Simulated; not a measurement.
Trial structure: C2H10OSi2 (intended: SMILES OCC([SiH3])[SiH3]), torsions set: O1-C2-C3-Si4 = 60 deg, H6-O1-C2-C3 = -60 deg, Si5-C3-Si4-H10 = 60 deg.

```xyz
15

O      1.7242    -0.0221    -0.9966
C      0.5823     0.7725    -1.1658
C     -0.4977     0.3588    -0.1623
Si     0.0984     0.5578     1.6070
Si    -0.9907    -1.4305    -0.4276
H      2.0303     0.1302    -0.0650
H      0.1985     0.6676    -2.2065
H      0.8550     1.8385    -0.9951
H     -1.3991     0.9913    -0.3063
H      1.2556    -0.3197     1.8381
H     -0.9846     0.1964     2.5339
H      0.4900     1.9556     1.8410
H     -1.4987    -1.6001    -1.7969
H      0.1799    -2.2982    -0.2291
H     -2.0434    -1.7981     0.5311
```
Charge 0, spin multiplicity 1.

Problem. What does the optimisation end at, by PBE0/def2-TZVP, restricted?

Solution. After 15 energy evaluations the energy has fallen by 17.84 kJ/mol and the intended bonds are there. The end point (C1): minimum. The set torsions now read 77, -64, 76°.

Final geometry:
Bond lengths (Å): O1–C2 1.412, O1–H6 0.962, C2–C3 1.535, C2–H7 1.093, C2–H8 1.100, C3–Si4 1.880, C3–Si5 1.888, C3–H9 1.098, Si4–H10 1.492, Si4–H11 1.486, Si4–H12 1.489, Si5–H13 1.487, Si5–H14 1.486, Si5–H15 1.489; angles (°): C2–O1–H6 108.7, O1–C2–C3 112.4, O1–C2–H7 105.3, O1–C2–H8 110.7, C3–C2–H7 109.9, C3–C2–H8 111.2, H7–C2–H8 107.0, C2–C3–Si4 112.1, C2–C3–Si5 110.8, C2–C3–H9 109.1, Si4–C3–Si5 111.7, Si4–C3–H9 106.4, Si5–C3–H9 106.6, C3–Si4–H10 109.3, C3–Si4–H11 111.7, C3–Si4–H12 110.8, H10–Si4–H11 108.1, H10–Si4–H12 107.7, H11–Si4–H12 109.1, C3–Si5–H13 110.4, C3–Si5–H14 111.7, C3–Si5–H15 108.7, H13–Si5–H14 109.4, H13–Si5–H15 108.9, H14–Si5–H15 107.7.

Another start of this set ends 2.71 kJ/mol lower at this level (same bonds; that end against this one: another conformation, O–C–C–Si torsions 50/174° against 48/77°; C1). Bonds are judged by distance (1.2 times the sum of covalent radii, 1.32 for bridging hydrogen, 1.5 where pieces are held stiffly; atoms across a flat four-ring of two O, N, S or halogen bridges, and doubly bridged s-block atoms, are not joined).

The first relaxation and Hessian took around 25 core-minutes (rough).
